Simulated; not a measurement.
Reaction (ligand exchange at the Si–N bond): `BN(CC)[Si](C)(C)C` + ethanol → `CCO[Si](C)(C)C` + `BNCC`

Program: an electronic-structure code. Geometries: PBE0-D4/def2-TZVP. ΔE: electronic, gas phase. CCSD(T)/CBS adds triple-zeta CCSD(T) − MP2 to the extrapolated MP2 energy (def2 sets, frozen cores). DFT in def2-TZVPP. One conformer a species, not always the lowest.

Problem. Is it downhill or uphill in electronic energy at CCSD(T)/CBS, and by how much? (An estimate is asked.)

Solution. The calculation gave: Downhill: ΔE = -57.6 kJ/mol.

Problem. What do these levels give: B97M-V, ωB97X-V, B2PLYP, CCSD(T)/def2-SVP, SCS-MP2/def2-QZVPP, MP2/CBS(def2)? (Best estimate.)

Solution. The program gave: B97M-V -63.8, ωB97X-V -61.5, B2PLYP -69.3, CCSD(T)/def2-SVP -58.7, SCS-MP2/def2-QZVPP -60.4, MP2/CBS(def2) -55.3 kJ/mol.

Largest T1 diagnostic among the species: 0.012.

Leaving LDA and LC-ωPBE aside and taking each functional with its dispersion term where it has one, the values, not all of them listed here, spread over 17.5 kJ/mol, from B2PLYP to revPBE-D4. LDA lies +8.1 kJ/mol from PBE without D4. In def2-TZVPP, CCSD(T) changes the Hartree–Fock value by +26.5 kJ/mol (the triples alone add +4.1 kJ/mol) and MP2 changes it by +28.8 kJ/mol.

Wall times of runs on species here (9 to 24 atoms): revPBE-D4/def2-TZVPP single point (4 runs), 1.8 to 8 s each on 2 to 4 threads, plus one NVIDIA H100 GPU for 2 of the runs; PBE0-D4/def2-TZVP vibrational analysis (2 runs), 63 s to 2.9 min each on 2 threads. The processor was AMD EPYC 7R13 (where recorded). Some hosts and some GPUs were shared with other jobs. The program was a development build.
